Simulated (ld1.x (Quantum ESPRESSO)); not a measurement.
# LDA (PZ) PAW dataset for beryllium, non-relativistic all-electron reference.

The input file (ld1.x (Quantum ESPRESSO) 7.5):

```
&input
   title='Be', zed=4., rel=0, dft='PZ', iswitch=3,
   config='[He] 2s2 2p0',
   nld=2, rlderiv=5.10, eminld=-2.0, emaxld=5.0, deld=0.02
 /
 &inputp
   pseudotype=3, lpaw=.true., tm=.true., lloc=-1, rcloc=1.75,
   nlcc=.true., new_core_ps=.true., rcore=1.70,
   which_augfun='PSQ', rmatch_augfun_nc=.true.,
   file_pseudopw='Be.UPF', file_wfcaegen='ae.wfc', file_wfcncgen='nc.wfc', file_beta='beta', file_chi='chi', file_wfcusgen='us.wfc'
 /
4
2S  1  0   2.00   0.00  1.50  1.80  0.0
2S  1  0   0.00   3.00  1.50  1.80  0.0
2P  2  1   0.00   0.00  4.00  4.70  0.0
2P  2  1   0.00   2.65  4.00  4.70  0.0
 &test
   configts(1)='2s2 2p0'
 /
```

Command:

```bash
ld1.x < Be.in > Be.out
```

Resulting log (shortened: banner, matrices, multipoles, cross overlaps and the repeated all-electron block are left out):

```
Program LD1 v.7.5
     --------------------------- All-electron run ----------------------------

     Be

     atomic number is  4.00
     dft =PZ   lsd =0 sic =0 latt =0  beta=0.20 tr2=1.0E-14
     Exchange-correlation= PZ
                           (   1   1   0   0   0   0   0)
     mesh =1041 r(mesh) = 100.85720 a.u. xmin = -7.00 dx = 0.01250
     1 Ry =  13.60569312 eV

     n l     nl                  e(Ry)          e(Ha)          e(eV)
     1 0     1S 1( 2.00)        -7.7112        -3.8556      -104.9166
     2 0     2S 1( 2.00)        -0.4120        -0.2060        -5.6055
     2 1     2P 1( 0.00)        -0.1548        -0.0774        -2.1059

     final scf error:  6.9E-15 reached in  16 iterations

     Etot =     -28.892399 Ry,     -14.446200 Ha,    -393.101117 eV

     Ekin =      28.618111 Ry,      14.309056 Ha,     389.369243 eV
     Encl =     -66.713280 Ry,     -33.356640 Ha,    -907.680409 eV
     Eh   =      14.230417 Ry,       7.115209 Ha,     193.614688 eV
     Exc  =      -5.027648 Ry,      -2.513824 Ha,     -68.404638 eV

     normalization and overlap integrals

     s(1S/1S) =  1.000000  <r> =   0.4251  <r2> =    0.2466  r(max) =   0.2695
     s(2S/2S) =  1.000000  <r> =   2.6193  <r2> =    8.2533  r(max) =   2.0415
     s(2P/2P) =  1.000000  <r> =   3.1838  <r2> =   12.9118  r(max) =   2.2846

     ------------------------ End of All-electron run ------------------------

     --------------------- Generating PAW atomic setup --------------------

      Generating local potential from pseudized AE potential:
      Matching radius rcloc =   1.7500

      Local pseudo, rcloc= 1.757 Estimated cut-off energy=     7.57 Ry

      Computing core charge for nlcc:

       r > 1.71 : true rho core
      Core charge pseudized with two Bessel functions
      Integrated core pseudo-charge :   0.10
      Wfc-us  2S rcutus= 1.802  Estimated cut-off energy=    13.32 Ry
      Wfc-us  2S rcutus= 1.802  Estimated cut-off energy=    22.51 Ry
      Wfc-us  2P rcutus= 4.659  Estimated cut-off energy=     3.71 Ry
      Wfc-us  2P rcutus= 4.659  Estimated cut-off energy=     3.77 Ry

     Required augmentation: PSQ   radius:    4.700000

     Q pseudized with Bessel functions
     Expected ecutrho=      83.7583 due to l1=  0   l2=  1

     Estimated PAW energy =   -6.136565 Ryd

     ------------------- End of pseudopotential generation -------------------

     Computing logarithmic derivative in   5.11652
     Computing logarithmic derivative in   5.11652
     Computing the partial wave expansion
     R is outside the sphere for l=    0 j= 0.00
     R is outside the sphere for l=    0 j= 0.00
     R is outside the sphere for l=    1 j= 0.00
     R is outside the sphere for l=    1 j= 0.00

     ---------------------- Testing the pseudopotential ----------------------

     Be

     atomic number is  4.00   valence charge is  2.00
     dft = SLA  PZ   NOGX NOGC   lsd =0 sic =0 latt =0  beta=0.20 tr2=1.0E-14
     mesh =1041 r(mesh) = 100.85720 xmin = -7.00 dx = 0.01250

     n l     nl             e AE (Ry)        e PS (Ry)    De AE-PS (Ry)
     1 0     2S   1( 2.00)       -0.41200       -0.41200        0.00000
     2 1     2P   1( 0.00)       -0.15478       -0.15478        0.00000

     eps = 9.4E-25  iter =  1

     Etot =     -28.892399 Ry,     -14.446200 Ha,    -393.101117 eV
     Etotps =    -6.136565 Ry,      -3.068283 Ha,     -83.492224 eV

     Ekin =       2.269729 Ry,       1.134864 Ha,      30.881235 eV
     Encl =      -4.767184 Ry,      -2.383592 Ha,     -64.860847 eV
     Ehrt =       1.388538 Ry,       0.694269 Ha,      18.892026 eV
     Ecxc =      -5.027648 Ry,      -2.513824 Ha,     -68.404638 eV
     (Ecc =      -0.040047 Ry,      -0.020023 Ha,      -0.544867 eV)

     ---------------------- End of pseudopotential test ----------------------
```

Generation and configuration tests took about 2.3 s on one core of a shared server CPU.

Transferability test of the new file with ld1.x, input:

```
&input
   title='Be', zed=4., rel=0, dft='PZ', iswitch=2,
   config='[He] 2s2 2p0'
 /
 &test
   file_pseudo='Be.UPF', nconf=8,
   configts(1)='2s2 2p0',
   configts(2)='2s1 2p0',
   configts(3)='2s1.5 2p0',
   configts(4)='2s1 2p1',
   configts(5)='2s0 2p2',
   configts(6)='2s0 2p1',
   configts(7)='2s1 2p0', lsdts(7)=1,
   configts(8)='2s1.5 2p0', lsdts(8)=1
 /
```

```bash
ld1.x < Be.test.in > Be.test.out
```

Pseudopotential blocks of its output, shortened (energy terms left out; the distinct warnings before each block abridged to one line each):

```
     ---------------------- Testing the pseudopotential ----------------------

     n l     nl             e AE (Ry)        e PS (Ry)    De AE-PS (Ry)
     1 0     2S   1( 2.00)       -0.41200       -0.41200        0.00000
     2 1     2P   1( 0.00)       -0.15478       -0.15478        0.00000

     eps = 4.0E-24  iter =  1

     Etot =     -28.892399 Ry,     -14.446200 Ha,    -393.101117 eV
     Etotps =    -6.136565 Ry,      -3.068283 Ha,     -83.492224 eV

     ---------------------- End of pseudopotential test ----------------------

          Warning: n=2, l=1 expected 0 nodes, found 2
     ---------------------- Testing the pseudopotential ----------------------

     n l     nl             e AE (Ry)        e PS (Ry)    De AE-PS (Ry)
     1 0     2S   1( 1.00)       -1.00290       -1.00330        0.00040
     2 1     2P   1( 0.00)       -0.72207       -0.79763        0.07556  !

     eps = 5.6E-15  iter =  7

     Etot =     -28.192822 Ry,     -14.096411 Ha,    -383.582879 eV
     Etotps =    -5.436870 Ry,      -2.718435 Ha,     -73.972379 eV
     dEtot_ae =       0.699578 Ry
     dEtot_ps =       0.699696 Ry,   Delta E=      -0.000118 Ry

     ---------------------- End of pseudopotential test ----------------------

          ---------------------- Testing the pseudopotential ----------------------

     n l     nl             e AE (Ry)        e PS (Ry)    De AE-PS (Ry)
     1 0     2S   1( 1.50)       -0.69561       -0.69569        0.00008
     2 1     2P   1( 0.00)       -0.42186       -0.42186        0.00000

     eps = 4.3E-15  iter =  6

     Etot =     -28.616704 Ry,     -14.308352 Ha,    -389.350097 eV
     Etotps =    -5.860856 Ry,      -2.930428 Ha,     -79.741004 eV
     dEtot_ae =       0.275695 Ry
     dEtot_ps =       0.275710 Ry,   Delta E=      -0.000015 Ry

     ---------------------- End of pseudopotential test ----------------------

          ---------------------- Testing the pseudopotential ----------------------

     n l     nl             e AE (Ry)        e PS (Ry)    De AE-PS (Ry)
     1 0     2S   1( 1.00)       -0.45126       -0.44551       -0.00575  !
     2 1     2P   1( 1.00)       -0.19144       -0.18812       -0.00332

     eps = 7.4E-15  iter = 11

     Etot =     -28.633883 Ry,     -14.316942 Ha,    -389.583827 eV
     Etotps =    -5.879727 Ry,      -2.939864 Ha,     -79.997764 eV
     dEtot_ae =       0.258516 Ry
     dEtot_ps =       0.256838 Ry,   Delta E=       0.001678 Ry

     ---------------------- End of pseudopotential test ----------------------

          ---------------------- Testing the pseudopotential ----------------------

     n l     nl             e AE (Ry)        e PS (Ry)    De AE-PS (Ry)
     1 0     2S   1( 0.00)       -0.48152       -0.47352       -0.00800  !
     2 1     2P   1( 2.00)       -0.21966       -0.20909       -0.01056  !

     eps = 7.0E-16  iter = 11

     Etot =     -28.372977 Ry,     -14.186489 Ha,    -386.034025 eV
     Etotps =    -5.619316 Ry,      -2.809658 Ha,     -76.454682 eV
     dEtot_ae =       0.519422 Ry
     dEtot_ps =       0.517250 Ry,   Delta E=       0.002172 Ry

     ---------------------- End of pseudopotential test ----------------------
```

The test run then stopped with an error in new_paw_hamiltonian: “negative rho”.
